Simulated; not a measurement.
Reactions of CH$_{7}$BSSi, SMILES `B[SiH](C)S`.

Gas-phase electronic energies from the program, PBE0-D4/def2-TZVP geometries. CBS: MP2 limit from def2 TZ/QZ plus the TZ coupled-cluster correction, frozen cores. This one scheme is used for every species, atoms too. Open shells (•) are unrestricted, without spin–orbit coupling. Spin–orbit coupling would lower the free atoms: a little for B, C, S, Si. Each species was taken in one conformer, which may not be the lowest. Close contacts that the SMILES don't draw, and that count in the energies: S···B 2.08 Å in `B[SiH](F)S`.

Q: Order these by ΔE at CCSD(T)/CBS, lowest first. (Best estimate.)
A. `B[SiH](C)S` + H–F → `B[SiH](F)S` + CH₄
B. `B[SiH](C)S` → `BC` + `[SiH]S`
C. `B[SiH](C)S` → `CB([SiH3])S`
D. `B[SiH](C)S` → `B[SiH2]CS`
E. `B[SiH](C)S` + `C[SiH3]` → `B[SiH](S)[SiH2]C` + CH₄
F. `B[SiH](C)S` + CH₃NH₂ → `CN[SiH](C)S` + BH₃
G. `B[SiH](C)S` + CH₃OH → `CO[SiH](C)S` + BH₃
H. `B[SiH](C)S` → B• + C• + 7 H• + S• + Si•

A: A (-144.4 kJ/mol), G (-126.1 kJ/mol), F (-77.1 kJ/mol), C (-55.2 kJ/mol), E (-12.2 kJ/mol), D (+122.0 kJ/mol), B (+138.1 kJ/mol), H (+3661.8 kJ/mol).

Largest T1 diagnostic: 0.016, for `[SiH]S`.

Wall-clock times of runs on species here: PBE0-D4/def2-TZVP vibrational analysis (13 runs), 1.2 s to 5.8 min each. They ran on 2 to 4 threads of various AMD EPYC and Arm Neoverse processors (where recorded). Some shared hosts; development build.
